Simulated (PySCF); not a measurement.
PySCF job for C2H3F2, SMILES F[C](F)C, multiplicity 2, M06-2X/def2-TZVPD. Geometry optimised at r2SCAN-D4/def2-SVP. The isomer is the one that the SMILES or the coordinates give; other isomers of the formula were not compared.

```python
import numpy as np
from pyscf import gto, scf, dft, lo
from pyscf.data import radii
from pyscf.prop.polarizability import uks as pol

mol = gto.M(
    atom='''
    C    -1.38229001    0.04432349    0.00000001
    C     0.05895219   -0.30612907   -0.00000000
    F     0.73289081    0.06406912    1.09389124
    F     0.73289080    0.06406912   -1.09389124
    H    -1.51068667    1.14412526    0.00000000
    H    -1.87066043   -0.36326800    0.89546983
    H    -1.87066044   -0.36326799   -0.89546982
    ''',
    basis='def2-TZVPD',
    charge=0,
    spin=1,
    max_memory=1600,
    verbose=4,
)
mf = dft.UKS(mol, xc='m06-2x').density_fit(auxbasis='def2-universal-jkfit')
mf.grids.level = 4
mf.conv_tol = 1e-10
mf.max_cycle = 100
mf.kernel()
fine, coarse = mf.grids, dft.Grids(mol).set(level=1).build(with_non0tab=True)
for _ in range(3):  # follow internal instabilities
    mf.grids = coarse
    mo, _, stable, _ = mf.stability(return_status=True, nroots=4)
    mf.grids = fine
    if stable:
        break
    mf.kernel(mf.make_rdm1(mo, mf.mo_occ))
mf.analyze()

# [left out here: the lines that compute and print the populations, bond orders and multipoles]
```

Log of the run:

```
PySCF version 2.14.0

[INPUT] verbose = 4
[INPUT] num. atoms = 7
[INPUT] num. electrons = 33
[INPUT] charge = 0
[INPUT] spin (= nelec alpha-beta = 2S) = 1
[INPUT] symmetry False subgroup None
[INPUT] Mole.unit = angstrom
[INPUT] Symbol           X                Y                Z      unit          X                Y                Z       unit  Magmom
[INPUT]  1 C     -1.382290010000   0.044323490000   0.000000010000 AA   -2.612149543622   0.083759256985   0.000000018897 Bohr   0.0
[INPUT]  2 C      0.058952190000  -0.306129070000   0.000000000000 AA    0.111403493543  -0.578500101068   0.000000000000 Bohr   0.0
[INPUT]  3 F      0.732890810000   0.064069120000   1.093891240000 AA    1.384962910111   0.121073089842   2.067154853661 Bohr   0.0
[INPUT]  4 F      0.732890800000   0.064069120000  -1.093891240000 AA    1.384962891213   0.121073089842  -2.067154853661 Bohr   0.0
[INPUT]  5 H     -1.510686670000   1.144125260000   0.000000000000 AA   -2.854784066331   2.162083393597   0.000000000000 Bohr   0.0
[INPUT]  6 H     -1.870660430000  -0.363268000000   0.895469830000 AA   -3.535035884761  -0.686477029819   1.692192731511 Bohr   0.0
[INPUT]  7 H     -1.870660440000  -0.363267990000  -0.895469820000 AA   -3.535035903658  -0.686477010921  -1.692192712614 Bohr   0.0

nuclear repulsion = 123.167845364858
number of shells = 69
number of NR pGTOs = 247
number of NR cGTOs = 181
basis = def2-TZVPD
ecp = {}


[settings echo left out]
init E= -278.06967822162
  alpha nocc = 17  HOMO = -0.126869603414125  LUMO = 0.0110901503151517
  beta  nocc = 16  HOMO = -0.441326653491998  LUMO = -0.126869603414143

WARN: HOMO -0.126869603414125 >= LUMO -0.126869603414143

cycle= 1 E= -277.575335084716  delta_E= 0.494  |g|= 0.457  |ddm|= 1.68
  alpha nocc = 17  HOMO = -0.321424485940589  LUMO = 0.0130959444291783
  beta  nocc = 16  HOMO = -0.461024701693072  LUMO = -0.0923481493553311
  HOMO = -0.321424485941  LUMO = -0.0923481493553  gap/eV = 6.23348
cycle= 2 E= -277.565801934192  delta_E= 0.00953  |g|= 0.545  |ddm|= 0.91
  alpha nocc = 17  HOMO = -0.283392621469652  LUMO = 0.021221933625295
  beta  nocc = 16  HOMO = -0.47644370029212  LUMO = -0.0425392740585551
  HOMO = -0.28339262147  LUMO = -0.0425392740586  gap/eV = 6.55395
cycle= 3 E= -277.655126296301  delta_E= -0.0893  |g|= 0.0431  |ddm|= 0.277
  alpha nocc = 17  HOMO = -0.28257497816907  LUMO = 0.0242658490622268
  beta  nocc = 16  HOMO = -0.47284199732804  LUMO = -0.0328488436984991
  HOMO = -0.282574978169  LUMO = -0.0328488436985  gap/eV = 6.79539
cycle= 4 E= -277.656071318078  delta_E= -0.000945  |g|= 0.019  |ddm|= 0.125
  alpha nocc = 17  HOMO = -0.288835423575712  LUMO = 0.025373274757021
  beta  nocc = 16  HOMO = -0.471870524165218  LUMO = -0.0317623652192154
  HOMO = -0.288835423576  LUMO = -0.0317623652192  gap/eV = 6.99531
cycle= 5 E= -277.656360515296  delta_E= -0.000289  |g|= 0.00646  |ddm|= 0.079
  alpha nocc = 17  HOMO = -0.289639619719772  LUMO = 0.025369228755792
  beta  nocc = 16  HOMO = -0.472641257762462  LUMO = -0.0304477755950892
  HOMO = -0.28963961972  LUMO = -0.0304477755951  gap/eV = 7.05297
cycle= 6 E= -277.656407775961  delta_E= -4.73e-05  |g|= 0.00235  |ddm|= 0.025
  alpha nocc = 17  HOMO = -0.289801687043102  LUMO = 0.0255228670536462
  beta  nocc = 16  HOMO = -0.472128220465474  LUMO = -0.030051084311733
  HOMO = -0.289801687043  LUMO = -0.0300510843117  gap/eV = 7.06817
cycle= 7 E= -277.656414375849  delta_E= -6.6e-06  |g|= 0.000774  |ddm|= 0.0139
  alpha nocc = 17  HOMO = -0.290125506815727  LUMO = 0.0255091723436716
  beta  nocc = 16  HOMO = -0.472346331098788  LUMO = -0.0301523570834874
  HOMO = -0.290125506816  LUMO = -0.0301523570835  gap/eV = 7.07423
cycle= 8 E= -277.656414930831  delta_E= -5.55e-07  |g|= 0.000247  |ddm|= 0.00274
  alpha nocc = 17  HOMO = -0.290076357547253  LUMO = 0.0255281503164141
  beta  nocc = 16  HOMO = -0.47228995032522  LUMO = -0.0300932569168637
  HOMO = -0.290076357547  LUMO = -0.0300932569169  gap/eV = 7.07450
cycle= 9 E= -277.656414987728  delta_E= -5.69e-08  |g|= 5.34e-05  |ddm|= 0.000654
  alpha nocc = 17  HOMO = -0.290081635782201  LUMO = 0.0255259307315697
  beta  nocc = 16  HOMO = -0.472298242242482  LUMO = -0.0301023138937531
  HOMO = -0.290081635782  LUMO = -0.0301023138938  gap/eV = 7.07440
cycle= 10 E= -277.656414990643  delta_E= -2.91e-09  |g|= 1.56e-05  |ddm|= 0.000278
  alpha nocc = 17  HOMO = -0.290080370124077  LUMO = 0.0255261736584638
  beta  nocc = 16  HOMO = -0.472298559867696  LUMO = -0.0301025109069855
  HOMO = -0.290080370124  LUMO = -0.030102510907  gap/eV = 7.07436
cycle= 11 E= -277.656414990836  delta_E= -1.93e-10  |g|= 5.07e-06  |ddm|= 0.000109
  alpha nocc = 17  HOMO = -0.290079895931417  LUMO = 0.025526143010859
  beta  nocc = 16  HOMO = -0.472298947563  LUMO = -0.0301028840402964
  HOMO = -0.290079895931  LUMO = -0.0301028840403  gap/eV = 7.07433
cycle= 12 E= -277.656414990851  delta_E= -1.55e-11  |g|= 3e-06  |ddm|= 1.44e-05
 [note: the LUMO printed on the alpha lines, 0.02553 at convergence, is the second empty beta level; the converged alpha LUMO is 0.01739 hartree]
[...]
pop of  0 C 4f+2      0.00004 | 0.00004
pop of  0 C 4f+3      0.00019 | 0.00013
pop of  1 C 1s        0.99998 | 0.99997
pop of  1 C 2s        0.57333 | 0.42405
pop of  1 C 3s        0.00667 | 0.00331
pop of  1 C 4s        0.00032 | 0.00031
pop of  1 C 5s        0.00027 | 0.00026
pop of  1 C 6s        0.00014 | 0.00011
pop of  1 C 2px       0.44016 | 0.40937
pop of  1 C 2py       0.81949 | 0.17070
pop of  1 C 2pz       0.31184 | 0.29851
pop of  1 C 3px       0.00396 | 0.00365
pop of  1 C 3py       0.00211 | 0.00089
pop of  1 C 3pz       0.00442 | 0.00403
pop of  1 C 4px       0.00035 | 0.00032
pop of  1 C 4py       0.00012 | 0.00009
pop of  1 C 4pz       0.00045 | 0.00043
pop of  1 C 3dxy      0.00145 | 0.00130
pop of  1 C 3dyz      0.00206 | 0.00271
pop of  1 C 3dz^2     0.00299 | 0.00250
pop of  1 C 3dxz      0.00123 | 0.00133
pop of  1 C 3dx2-y2    0.00265 | 0.00164
pop of  1 C 4dxy      0.00036 | 0.00012
pop of  1 C 4dyz      0.00006 | 0.00002
pop of  1 C 4dz^2     0.00034 | 0.00016
pop of  1 C 4dxz      0.00043 | 0.00037
pop of  1 C 4dx2-y2    0.00068 | 0.00015
pop of  1 C 5dxy      0.00019 | 0.00011
pop of  1 C 5dyz      0.00012 | 0.00006
pop of  1 C 5dz^2     0.00026 | 0.00021
pop of  1 C 5dxz      0.00013 | 0.00011
pop of  1 C 5dx2-y2    0.00062 | 0.00017
pop of  1 C 4f-3      0.00018 | 0.00014
pop of  1 C 4f-2      0.00006 | 0.00007
pop of  1 C 4f-1      0.00013 | 0.00017
pop of  1 C 4f+0      0.00030 | 0.00031
pop of  1 C 4f+1      0.00028 | 0.00027
pop of  1 C 4f+2      0.00018 | 0.00020
pop of  1 C 4f+3      0.00019 | 0.00021
pop of  2 F 1s        0.99999 | 0.99999
pop of  2 F 2s        0.91554 | 0.91344
pop of  2 F 3s        0.00237 | 0.00198
pop of  2 F 4s        0.00059 | 0.00029
pop of  2 F 5s        0.00051 | 0.00014
pop of  2 F 6s        0.00036 | 0.00014
pop of  2 F 2px       0.92010 | 0.92478
pop of  2 F 2py       0.97315 | 0.90908
pop of  2 F 2pz       0.83567 | 0.84622
pop of  2 F 3px       0.00156 | 0.00145
pop of  2 F 3py       0.00176 | 0.00058
pop of  2 F 3pz       0.00106 | 0.00093
pop of  2 F 4px       0.00028 | 0.00028
pop of  2 F 4py       0.00056 | 0.00040
pop of  2 F 4pz       0.00037 | 0.00028
pop of  2 F 5px       0.00018 | 0.00018
pop of  2 F 5py       0.00031 | 0.00017
pop of  2 F 5pz       0.00020 | 0.00016
pop of  2 F 3dxy      0.00036 | 0.00040
pop of  2 F 3dyz      0.00074 | 0.00087
pop of  2 F 3dz^2     0.00121 | 0.00118
pop of  2 F 3dxz      0.00156 | 0.00152
pop of  2 F 3dx2-y2    0.00039 | 0.00033
pop of  2 F 4dxy      0.00010 | 0.00010
pop of  2 F 4dyz      0.00012 | 0.00014
pop of  2 F 4dz^2     0.00028 | 0.00025
pop of  2 F 4dxz      0.00037 | 0.00033
pop of  2 F 4dx2-y2    0.00019 | 0.00009
pop of  2 F 5dxy      0.00009 | 0.00005
pop of  2 F 5dyz      0.00007 | 0.00006
pop of  2 F 5dz^2     0.00013 | 0.00010
pop of  2 F 5dxz      0.00013 | 0.00011
pop of  2 F 5dx2-y2    0.00022 | 0.00004
pop of  2 F 4f-3      0.00001 | 0.00001
pop of  2 F 4f-2      0.00004 | 0.00004
pop of  2 F 4f-1      0.00003 | 0.00003
pop of  2 F 4f+0      0.00003 | 0.00003
pop of  2 F 4f+1      0.00008 | 0.00008
pop of  2 F 4f+2      0.00003 | 0.00003
pop of  2 F 4f+3      0.00000 | 0.00000
pop of  3 F 1s        0.99999 | 0.99999
pop of  3 F 2s        0.91554 | 0.91344
pop of  3 F 3s        0.00237 | 0.00198
pop of  3 F 4s        0.00059 | 0.00029
pop of  3 F 5s        0.00051 | 0.00014
pop of  3 F 6s        0.00036 | 0.00014
pop of  3 F 2px       0.92010 | 0.92478
pop of  3 F 2py       0.97315 | 0.90908
pop of  3 F 2pz       0.83567 | 0.84622
pop of  3 F 3px       0.00156 | 0.00145
pop of  3 F 3py       0.00176 | 0.00058
pop of  3 F 3pz       0.00106 | 0.00093
pop of  3 F 4px       0.00028 | 0.00028
pop of  3 F 4py       0.00056 | 0.00040
pop of  3 F 4pz       0.00037 | 0.00028
pop of  3 F 5px       0.00018 | 0.00018
pop of  3 F 5py       0.00031 | 0.00017
pop of  3 F 5pz       0.00020 | 0.00016
pop of  3 F 3dxy      0.00036 | 0.00040
pop of  3 F 3dyz      0.00074 | 0.00087
pop of  3 F 3dz^2     0.00121 | 0.00118
pop of  3 F 3dxz      0.00156 | 0.00152
pop of  3 F 3dx2-y2    0.00039 | 0.00033
pop of  3 F 4dxy      0.00010 | 0.00010
pop of  3 F 4dyz      0.00012 | 0.00014
pop of  3 F 4dz^2     0.00028 | 0.00025
pop of  3 F 4dxz      0.00037 | 0.00033
pop of  3 F 4dx2-y2    0.00019 | 0.00009
pop of  3 F 5dxy      0.00009 | 0.00005
pop of  3 F 5dyz      0.00007 | 0.00006
pop of  3 F 5dz^2     0.00013 | 0.00010
pop of  3 F 5dxz      0.00013 | 0.00011
pop of  3 F 5dx2-y2    0.00022 | 0.00004
pop of  3 F 4f-3      0.00001 | 0.00001
pop of  3 F 4f-2      0.00004 | 0.00004
pop of  3 F 4f-1      0.00003 | 0.00003
pop of  3 F 4f+0      0.00003 | 0.00003
pop of  3 F 4f+1      0.00008 | 0.00008
pop of  3 F 4f+2      0.00003 | 0.00003
pop of  3 F 4f+3      0.00000 | 0.00000
pop of  4 H 1s        0.45679 | 0.40751
pop of  4 H 2s        0.00254 | 0.00176
pop of  4 H 3s        0.00126 | 0.00116
pop of  4 H 2px       0.00016 | 0.00019
pop of  4 H 2py       0.00051 | 0.00046
pop of  4 H 2pz       0.00008 | 0.00007
pop of  4 H 3px       0.00066 | 0.00044
pop of  4 H 3py       0.00011 | 0.00004
pop of  4 H 3pz       0.00035 | 0.00031
pop of  5 H 1s        0.42556 | 0.42526
pop of  5 H 2s        0.00216 | 0.00183
pop of  5 H 3s        0.00121 | 0.00119
pop of  5 H 2px       0.00038 | 0.00028
pop of  5 H 2py       0.00012 | 0.00009
pop of  5 H 2pz       0.00034 | 0.00034
pop of  5 H 3px       0.00056 | 0.00035
pop of  5 H 3py       0.00027 | 0.00021
pop of  5 H 3pz       0.00016 | 0.00013
pop of  6 H 1s        0.42556 | 0.42526
pop of  6 H 2s        0.00216 | 0.00183
pop of  6 H 3s        0.00121 | 0.00119
pop of  6 H 2px       0.00038 | 0.00028
pop of  6 H 2py       0.00012 | 0.00009
pop of  6 H 2pz       0.00034 | 0.00034
pop of  6 H 3px       0.00056 | 0.00035
pop of  6 H 3py       0.00027 | 0.00021
pop of  6 H 3pz       0.00016 | 0.00013
In total            17.00000 | 16.00000
 [note: PySCF takes these on meta-Lowdin orbitals]
 ** Mulliken atomic charges   ( Nelec_alpha | Nelec_beta ) **
charge of  0C =     -0.36391  (     3.17609      3.18782 )
charge of  1C =      0.49318  (     3.17850      2.32832 )
charge of  2F =     -0.26698  (     4.66072      4.60626 )
charge of  3F =     -0.26698  (     4.66072      4.60626 )
charge of  4H =      0.12560  (     0.46246      0.41194 )
charge of  5H =      0.13955  (     0.43076      0.42970 )
charge of  6H =      0.13955  (     0.43076      0.42970 )
Dipole moment(X, Y, Z, Debye): -2.09605,  0.00461, -0.00000
Mulliken charges [-0.8256  0.4655 -0.2478 -0.2478  0.2589  0.2984  0.2984] spin [-0.018   0.9208  0.0311  0.0311  0.0511 -0.0081 -0.0081]
lowdin charges [-0.0398 -0.3554  0.062   0.062   0.0963  0.0874  0.0874] spin [0.0862 0.6454 0.1193 0.1193 0.0237 0.003  0.003 ]
meta_lowdin charges [-0.3639  0.4932 -0.267  -0.267   0.1256  0.1395  0.1395] spin [-0.0117  0.8502  0.0545  0.0545  0.0505  0.0011  0.0011]
bond order C1-C2: Mayer 0.678, Wiberg (Lowdin) 1.329
bond order C1-F3: Mayer 0.074, Wiberg (Lowdin) 0.290
bond order C2-F3: Mayer 0.846, Wiberg (Lowdin) 2.020
bond order C1-F4: Mayer 0.074, Wiberg (Lowdin) 0.290
bond order C2-F4: Mayer 0.846, Wiberg (Lowdin) 2.020
bond order F3-F4: Mayer -0.007, Wiberg (Lowdin) 0.350
bond order C1-H5: Mayer 0.919, Wiberg (Lowdin) 0.846
bond order C2-H5: Mayer 0.035, Wiberg (Lowdin) 0.177
bond order C1-H6: Mayer 0.954, Wiberg (Lowdin) 0.860
bond order C2-H6: Mayer -0.038, Wiberg (Lowdin) 0.174
bond order H5-H6: Mayer 0.024, Wiberg (Lowdin) 0.107
bond order C1-H7: Mayer 0.954, Wiberg (Lowdin) 0.860
bond order C2-H7: Mayer -0.038, Wiberg (Lowdin) 0.174
bond order H5-H7: Mayer 0.024, Wiberg (Lowdin) 0.107
bond order H6-H7: Mayer 0.040, Wiberg (Lowdin) 0.109
dipole / D [-2.096   0.0046 -0.    ] traceless quadrupole (Buckingham) / D A [[ 1.7597 -0.1878 -0.    ]
 [-0.1878  0.3548 -0.    ]
 [-0.     -0.     -2.1145]]
ESP charges [-0.5341  0.2295 -0.1345 -0.1345  0.2079  0.1828  0.1828]
Isotropic polarizability 28.5333516135
Polarizability anisotropy 3.92527450876
 [note: in bohr^3; this anisotropy is from the diagonal elements only and leaves out the xy element, -0.596]
```

The calculation finished and met its thresholds. Löwdin populations depend strongly on the basis and are unreliable in a large, diffuse one like this: the positive charge on F and the Wiberg index of 2.02 for the C–F single bonds have no chemical meaning.
